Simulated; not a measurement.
PBE against B3LYP (VWN5) for ZrF3Cl, multiplicity 1. Each level is taken at its own relaxed geometries (where no basis is named, def2-TZVP with def2 ECPs; DFT functionals carry a dispersion term only where D3 is named).

The structure compared is the lowest at B3LYP (VWN5) among those that both levels reach and that pass the checks made (modes over 15 cm⁻¹, clear bonding, no singlet with degenerate open orbitals and, where defined, T1 under 0.022 for singlets or 0.03 for open shells and <S²> within 0.1 of the pure value). Its geometry at B3LYP (VWN5):

```xyz
5

Zr     0.0000     0.0000    -0.0819
Cl     0.0000     0.0000     2.2748
F      1.7866     0.0000    -0.7309
F     -0.8933     1.5473    -0.7309
F     -0.8933    -1.5473    -0.7309
```
Charge 0, spin multiplicity 1.

```
quantity                                 PBE  B3LYP (VWN5)  PBE − B3LYP (VWN5)
-------------------------------------  -----  ------------  ------------------
mean Cl–Zr bond (Å)                    2.351         2.357              -0.006
mean F–Zr bond (Å)                     1.904         1.901              +0.003
highest mode (cm⁻¹)                      664           676                 -12
harmonic zero-point energy (kcal/mol)   4.48          4.57               -0.09
```

The ab initio and DFT runs are restricted. Only some starts were tried; other isomers or loose complexes may lie lower. Modes are matched by rank, not by symmetry. 

B3LYP (VWN5) is itself an approximate functional, so these are differences between two approximations. Differences are taken before rounding.
Like structures have the same bonds, angles within 12° and torsions within 30°; open shells and d-metal species must also agree within 0.045 Å and 12 % in the top mode, and such a diatomic may not be both longer by over 0.015 Å and stiffer by over 3 % at one level, to screen out the grossest mismatches of electronic state.
Bonds are judged by distance (1.2 times the sum of covalent radii, 1.32 for bridging hydrogen, 1.5 where pieces are held stiffly; atoms across a flat four-ring of two O, N, S or halogen bridges, and doubly bridged s-block atoms, are not joined).
